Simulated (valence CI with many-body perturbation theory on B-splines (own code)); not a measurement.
**Bk⁸⁹⁺: key properties**

Level of theory: valence CI with perturbative core correlation (CI+MBPT): six valence electrons over a frozen Dirac-Fock core [He], radial functions for each j: 9 s, 9 p, 8 d, 6 f, 3 g, 1 h, with the one-electron correlation potential Σ1, the two-electron term Σ2, the three-electron term Σ3, Breit, model QED; selected CI, second order for the rest, scaled by the run's own slope (own B-spline code, finite nucleus).

The last digits are not significant, and no measured levels were compared; by estimate large intervals hold to a few tenths of a per cent, small ones and those within an open d or f shell to about a per cent. Among the levels kept, up to 1800 cm⁻¹ of a level comes from second order outside the variational space, and about a tenth of that is noise between levels of different J, which matters for small intervals.

Levels are named by their leading jj configuration (3d3/2^4 stands for four electrons in 3d with j = 3/2), which in mixed levels can hold well under half, so a name can repeat and another be missing.

Rates and lifetimes use the calculated energies. Strong lines usually hold to 10 to 20 %, long lifetimes can be off by a factor of two.

Problem. What is the ground level?

Solution. (2s^2 2p1/2^2 2p3/2^2) J=2, composition 67 % 2s2 2p4 3P + 33 % 2s2 2p4 1D, g = 1.274.

Problem. How well does LS coupling describe the low levels?

Solution. Among the lowest 20 levels the leading LS term, summed over configurations, holds 60 % on average. For single configurations the figures are 60 % in LS and 100 % in jj coupling. Terms mix most in the J = 2 level at 119890 × 10³ cm⁻¹, where the leading one holds 26 %.

Problem. Where does the other parity begin?

Solution. At (2s 2p1/2^2 2p3/2^3) J=2, 46609 × 10³ cm⁻¹.

Problem. What is the ionisation energy?

Solution. 29334 eV; NIST lists 29300 ± 300 eV (theoretical).

Problem. What are the static dipole polarisabilities of the lowest levels?

Solution. (2s^2 2p1/2^2 2p3/2^2) J=2 1.27e-05 (tensor 7.5e-08); (2s^2 2p1/2^2 2p3/2^2) J=0 1.26e-05 bohr³, of which the core gives 5.41e-08.

Problem. Among levels below 168460 × 10³ cm⁻¹, which E1 lines absorb most strongly from the ground level?

Solution. to (2s^2 2p1/2^2 2p3/2 3d5/2) J=3 at 0.07344 nm, f = 0.810; to (2s^2 2p1/2^2 2p3/2 3d5/2) J=2 at 0.07352 nm, f = 0.257; to (2s 2p1/2^2 2p3/2^2 3p1/2) J=3 at 0.06031 nm, f = 0.130.

Problem. Name the longest-lived excited levels whose lifetime is computed, and their main decay.

Solution. (2s^2 2p1/2^2 2p3/2^2) J=0 at 750.48 × 10³ cm⁻¹ lives 4.64 ms, mostly by E2 to (2s^2 2p1/2^2 2p3/2^2) J=2; (2s^2 2p1/2 2p3/2^3) J=2 at 41612 × 10³ cm⁻¹ lives 1.67 ps, mostly by M1 to (2s^2 2p1/2^2 2p3/2^2) J=2.

The calculation behind this took 4.7 min on one thread of Intel Xeon at 2.3 GHz. The host was shared, so the time is rough.
